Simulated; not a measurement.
The same group exchange along the group B, Al, In.

Calculated with an electronic-structure code (gas phase, PBE0-D4/def2-TZVP geometries, no zero-point term in ΔE). CCSD(T)/CBS is the MP2 limit (def2-TZVPP, def2-QZVPP) plus CCSD(T) − MP2 in def2-TZVPP, frozen cores. This one scheme is used for every species. DFT in def2-TZVPP. Elements past krypton have def2 core potentials. For In outer-core shells are correlated without core-valence functions, which leaves a few kJ/mol of doubt a bond. One conformer a species, not always the lowest.

```tsv
reaction	B2PLYP (kJ/mol)	ωB97X-V (kJ/mol)	ωB97M-V (kJ/mol)
`CB(S)S` + `OCC(O)(F)F` → `FB(S)S` + `CC(O)(F)CO`	-116	-111	-112
`[CH3][Al]([SH])[SH]` + `OCC(O)(F)F` → `[F][Al]([SH])[SH]` + `CC(O)(F)CO`	-180	-173	-172
`[CH3][In]([SH])[SH]` + `OCC(O)(F)F` → `[F][In]([SH])[SH]` + `CC(O)(F)CO`	-73	-72	-69
```

(1) Give the CCSD(T)/CBS values in the same order. (An estimate is asked.)

Largest T1 diagnostic: 0.015, for `[F][In]([SH])[SH]`.

Results:

(1) Computed: -117, -186, -77 kJ/mol.

Wall times of runs on species here: PBE0-D4/def2-TZVP vibrational analysis (4 runs), 47 s to 2.8 min each. They ran on 2 to 4 threads of various Arm Neoverse and Intel Xeon processors (where recorded). Some shared hosts; development build.
